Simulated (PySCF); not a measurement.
Mayer bond orders and bond lengths

Compound: C₇H₇ (charge +1).
SMILES with atom numbers: `[cH:1]1[cH:2][cH:3][cH:4][cH+:5][cH:6][cH:7]1` (hydrogens: H8 on C1; H9 on C2; H10 on C3; H11 on C4; H12 on C5; H13 on C6; H14 on C7)

Structure used (GFN2-xTB), in Å, numbered top down from 1:
```xyz
14
C7H7 angstrom
C     -1.344    0.871   -0.076
C     -1.520   -0.509   -0.048
C     -0.551   -1.505    0.013
C      0.833   -1.368    0.061
C      1.589   -0.201    0.065
C      1.149    1.118    0.017
C     -0.157    1.594   -0.048
H     -2.253    1.459   -0.124
H     -2.547   -0.853   -0.079
H     -0.923   -2.523    0.026
H      1.396   -2.293    0.105
H      2.664   -0.336    0.112
H      1.926    1.874    0.033
H     -0.263    2.673   -0.079
```

Bond orders from the PBE0/pcSseg-1 density (PySCF). Isolated species at its GFN2-xTB geometry, gas phase.

**Question.** Where do the orders between heavy atoms depart from those drawn in the SMILES?

**Answer.** The largest departure is 0.075, at C1–C2 (drawn aromatic, 1.425), C2–C3 (drawn aromatic, 1.425), C3–C4 (drawn aromatic, 1.425), C4–C5 (drawn aromatic, 1.425) and 3 more, counting aromatic bonds as 1.5. The bonds drawn aromatic all have 1.43.

**Question.** Give the Mayer order of every bond, beside its length.

**Answer.** 
```json
{"bond": "C1–C2", "drawn as": "aromatic", "length (Å)": "1.391", "Mayer order": "1.425"}
{"bond": "C2–C3", "drawn as": "aromatic", "length (Å)": "1.391", "Mayer order": "1.425"}
{"bond": "C3–C4", "drawn as": "aromatic", "length (Å)": "1.391", "Mayer order": "1.425"}
{"bond": "C4–C5", "drawn as": "aromatic", "length (Å)": "1.391", "Mayer order": "1.425"}
{"bond": "C5–C6", "drawn as": "aromatic", "length (Å)": "1.391", "Mayer order": "1.425"}
{"bond": "C6–C7", "drawn as": "aromatic", "length (Å)": "1.391", "Mayer order": "1.425"}
{"bond": "C7–C1", "drawn as": "aromatic", "length (Å)": "1.391", "Mayer order": "1.425"}
{"bond": "C1–H8", "drawn as": "single", "length (Å)": "1.084", "Mayer order": "0.928"}
{"bond": "C2–H9", "drawn as": "single", "length (Å)": "1.084", "Mayer order": "0.928"}
{"bond": "C3–H10", "drawn as": "single", "length (Å)": "1.084", "Mayer order": "0.929"}
{"bond": "C4–H11", "drawn as": "single", "length (Å)": "1.084", "Mayer order": "0.928"}
{"bond": "C5–H12", "drawn as": "single", "length (Å)": "1.084", "Mayer order": "0.928"}
{"bond": "C6–H13", "drawn as": "single", "length (Å)": "1.084", "Mayer order": "0.929"}
{"bond": "C7–H14", "drawn as": "single", "length (Å)": "1.084", "Mayer order": "0.929"}
```

**Question.** Sum the orders of all bonds at each heavy atom with more than one neighbour and set the sums beside the valence in the SMILES.

**Answer.** C1 3.778 (drawn 4), C2 3.778 (drawn 4), C3 3.779 (drawn 4), C4 3.778 (drawn 4), C5 3.778 (drawn 3), C6 3.779 (drawn 4), C7 3.779 (drawn 4). Orders between atoms that aren't bonded are not in these sums.

For a closed shell the Mayer order of atoms A and B is Σ (PS)μν (PS)νμ over the basis functions μ on A and ν on B, with P the density and S the overlap matrix.

The PBE0/pcSseg-1 NMR shielding run behind this (14 atoms in its input) took 12 s of wall time on one thread (processor not recorded).
